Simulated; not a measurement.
Reactions of `O=[CH][Ga]([OH])[OH]`.

Computed with an electronic-structure code on PBE0-D4/def2-TZVP structures; ΔE is electronic, products minus reactants. CBS: MP2 limit from def2 TZ/QZ plus the TZ coupled-cluster correction, frozen cores. This one scheme is used for every species, atoms too. DFT in def2-TZVPP. No spin–orbit coupling; open shells (•) take unrestricted orbitals. Spin–orbit coupling would lower the free atoms: a little for C, O; clearly for Ga. Bonds to Br, Ga are less sure, by a few kJ/mol each and by 10 to 20 or more in all where they break to atoms, as the def2 sets lack core-valence functions. Scalar relativity is left out up to krypton. One conformer a species, not always the lowest.

```
                                                              reaction  CCSD/CBS(def2) (kcal/mol)  PBE-D4 (kcal/mol)  ωB97M-V (kcal/mol)  ωB97X-V (kcal/mol)  CCSD(T)/CBS(def2) (kcal/mol)
                       `O=[CH][Ga]([OH])[OH]` → C• + Ga• + 3 H• + 3 O•                      708.4              744.8               719.9               721.5                         725.3
`O=[CH][Ga]([OH])[OH]` + `O[SiH3]` → `[OH][Ga]([OH])[O][SiH3]` + `C=O`                      -22.2              -16.4               -20.0               -21.1                         -21.6
          `O=[CH][Ga]([OH])[OH]` + NH₃ → `[NH2][Ga]([OH])[OH]` + `C=O`                      -13.9               -8.3               -11.5               -12.2                         -13.3
           `O=[CH][Ga]([OH])[OH]` + HBr → `[OH][Ga]([OH])[Br]` + `C=O`                      -35.2              -31.1               -34.0               -34.3                         -34.5
         `O=[CH][Ga]([OH])[OH]` + CH₃OH → `C[O][Ga]([OH])[OH]` + `C=O`                      -17.2              -12.6               -15.4               -16.4                         -16.8
            `O=[CH][Ga]([OH])[OH]` + H–F → `[OH][Ga]([OH])[F]` + `C=O`                      -23.1              -19.9               -23.2               -24.5                         -22.3
           `O=[CH][Ga]([OH])[OH]` + H₂O → `[OH][Ga]([OH])[OH]` + `C=O`                      -18.0              -13.9               -17.0               -17.9                         -17.4
```

Largest T1 diagnostic: 0.016, for `O=[CH][Ga]([OH])[OH]`.

Wall times of runs on species here (2 to 10 atoms): PBE0-D4/def2-TZVPP single point (14 runs), 0.15 to 5.5 s each on 2 to 4 threads; B97M-V/def2-TZVPP single point (12 runs), 0.45 to 28 s each on 2 to 4 threads; wB97M-V/def2-TZVPP single point (14 runs), 0.55 to 16 s each on 2 to 4 threads; PBE0-D4/def2-TZVP vibrational analysis (12 runs), 0.8 s to 1.8 min each on 2 to 4 threads, plus one NVIDIA H100 GPU for one of the runs. They ran on AMD EPYC 7R13 or AMD EPYC 9R45 (where recorded). Some hosts and some GPUs were shared, and the program was a development build.
